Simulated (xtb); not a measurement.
O$_{4}$Ru, triplet, distorted geometry from GFN2-xTB that is not a minimum of this triplet at that level (gradient norm 0.12 Eh/bohr) (such geometries of metal compounds can be far from the true shape) (the triplet is an excited state: the ground state of RuO$_{4}$ is a closed-shell singlet, so the values below are not those of the ground state).

The xtb input:
```
$ xtb mol.xyz --gfn 2 --uhf 2 --vipea --json

# file mol.xyz
5

Ru     0.01430486    -0.02340224    -0.12950598
O      1.17675629     0.70822560    -0.92296003
O      0.49309506    -0.54979544     1.45089418
O     -0.98119096    -1.02816347    -0.84754838
O     -0.76733713     0.99844565     1.03189713
```

Q: What vertical electron affinity (with the method's empirical shift) does GFN2-xTB run with xtb give?

A: 5.09 eV

Q: Give the vertical ionisation energy (with the method's empirical shift) at the level GFN2-xTB.

A: 12.44 eV
